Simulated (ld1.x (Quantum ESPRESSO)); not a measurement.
# PW91 TM dataset for krypton (Kr), scalar-relativistic all-electron reference.

ld1.x (Quantum ESPRESSO) 7.5 was run on this input:

```
&input
   title='Kr', zed=36., rel=1, dft='PW91', iswitch=3,
   config='[Ar] 3d10 4s2 4p6',
   nld=3, rlderiv=1.00, eminld=-21.0, emaxld=5.0, deld=0.1
 /
 &inputp
   pseudotype=2, tm=.true., lloc=0,
   nlcc=.true.,
   file_pseudopw='Kr.UPF', file_wfcaegen='ae.wfc', file_wfcncgen='nc.wfc', file_beta='beta', file_chi='chi'
 /
3
3P  2  1   6.00   0.00  0.60  0.60  0.0
3D  3  2  10.00   0.00  0.90  0.90  0.0
3S  1  0   2.00   0.00  0.80  0.80  0.0
 &test
   configts(1)='3s2 3p6 3d10 4s2 4p6'
 /
```

Command:

```bash
ld1.x < Kr.in > Kr.out
```

The program printed (shortened: banner, matrices, multipoles, cross overlaps and the repeated all-electron block are left out):

```
Program LD1 v.7.5
     --------------------------- All-electron run ----------------------------

     Kr
     scalar relativistic calculation

     atomic number is 36.00
     dft =PW91   lsd =0 sic =0 latt =0  beta=0.20 tr2=1.0E-14
     Exchange-correlation= PW91
                           (   1   4   2   2   0   0   0)
     mesh =1217 r(mesh) = 101.13751 a.u. xmin = -7.00 dx = 0.01250
     1 Ry =  13.60569312 eV, c = 137.03599908

     n l     nl                  e(Ry)          e(Ha)          e(eV)
     1 0     1S 1( 2.00)     -1040.8168      -520.4084    -14161.0337
     2 0     2S 1( 2.00)      -137.0640       -68.5320     -1864.8507
     2 1     2P 1( 6.00)      -121.2047       -60.6023     -1649.0739
     3 0     3S 1( 2.00)       -19.4019        -9.7010      -263.9765
     3 1     3P 1( 6.00)       -14.3520        -7.1760      -195.2693
     3 2     3D 1(10.00)        -5.9915        -2.9958       -81.5188
     4 0     4S 1( 2.00)        -1.6994        -0.8497       -23.1218
     4 1     4P 1( 6.00)        -0.6836        -0.3418        -9.3002

     final scf error:  7.0E-15 reached in  33 iterations

     Etot =   -5581.664302 Ry,   -2790.832151 Ha,  -75942.411615 eV

     Ekin =    5709.272248 Ry,    2854.636124 Ha,   77678.606163 eV
     Encl =  -13461.593553 Ry,   -6730.796777 Ha, -183154.310833 eV
     Eh   =    2364.756852 Ry,    1182.378426 Ha,   32174.156034 eV
     Exc  =    -194.099849 Ry,     -97.049924 Ha,   -2640.862978 eV

     normalization and overlap integrals

     s(1S/1S) =  1.000000  <r> =   0.0415  <r2> =    0.0023  r(max) =   0.0271
     s(2S/2S) =  1.000000  <r> =   0.1835  <r2> =    0.0397  r(max) =   0.1540
     s(2P/2P) =  1.000000  <r> =   0.1601  <r2> =    0.0314  r(max) =   0.1229
     s(3S/3S) =  1.000000  <r> =   0.5304  <r2> =    0.3234  r(max) =   0.4684
     s(3P/3P) =  1.000000  <r> =   0.5406  <r2> =    0.3420  r(max) =   0.4625
     s(3D/3D) =  1.000000  <r> =   0.5558  <r2> =    0.3809  r(max) =   0.4133
     s(4S/4S) =  1.000000  <r> =   1.5706  <r2> =    2.8295  r(max) =   1.3384
     s(4P/4P) =  1.000000  <r> =   1.9449  <r2> =    4.4621  r(max) =   1.5550

     ------------------------ End of All-electron run ------------------------

     --------------------- Generating NC pseudopotential ---------------------

      Generating local pot.: lloc=0, matching radius rcloc =   0.8000

      Computing core charge for nlcc:

       r > 0.24 : true rho core
       r < 0.24 : rho core = a sin(br)/r    a= 161.45  b=  10.85

      Integrated core pseudo-charge :  12.98

      Wfc   3P  rcut= 0.601  Using Troullier-Martins method

      Wfc   3D  rcut= 0.897  Using Troullier-Martins method

     ------------------- End of pseudopotential generation -------------------

     Computing logarithmic derivative in   0.99775
     Computing logarithmic derivative in   0.99775
     Computing the partial wave expansion
       no projector for channel:   0
     R is outside the sphere for l=    1 j= 0.00
     R is outside the sphere for l=    2 j= 0.00

     ---------------------- Testing the pseudopotential ----------------------

     Kr
     scalar relativistic calculation

     atomic number is 36.00   valence charge is 26.00
     dft =PW91   lsd =0 sic =0 latt =0  beta=0.20 tr2=1.0E-14
     mesh =1217 r(mesh) = 101.13751 xmin = -7.00 dx = 0.01250

     n l     nl             e AE (Ry)        e PS (Ry)    De AE-PS (Ry)
     1 0     3S   1( 2.00)      -19.40191      -19.40195        0.00003
     2 1     3P   1( 6.00)      -14.35203      -14.35269        0.00066
     3 2     3D   1(10.00)       -5.99152       -5.99158        0.00006
     2 0     4S   1( 2.00)       -1.69942       -1.93168        0.23226  !
     3 1     4P   1( 6.00)       -0.68355       -0.73511        0.05156  !

     eps = 1.1E-15  iter = 19

     Etot =   -5581.664302 Ry,   -2790.832151 Ha,  -75942.411615 eV
     Etotps =  -966.014011 Ry,    -483.007006 Ha,  -13143.290190 eV

     Ekin =     544.841461 Ry,     272.420730 Ha,    7412.945716 eV
     Encl =   -1922.683563 Ry,    -961.341782 Ha,  -26159.442533 eV
     Ehrt =     753.698041 Ry,     376.849021 Ha,   10254.584259 eV
     Ecxc =    -112.254601 Ry,     -56.127301 Ha,   -1527.301654 eV
     (Ecc =     -36.778755 Ry,     -18.389378 Ha,    -500.400458 eV)
     Epseu=    -229.615349 Ry,    -114.807675 Ha,   -3124.075978 eV

     ---------------------- End of pseudopotential test ----------------------
```

The potential misses its own reference levels by up to 3.2 eV, so it is not fit for use. ld1.x takes every shell without a wave as core, so the model core holds the 4p, 4s electrons as well and exchange and correlation see them twice. This cancels in the reference configuration, but the file is broken for other ones, and its errors say nothing about a proper core correction.

Generation and configuration tests took about 1.6 s on one core of a shared server CPU.
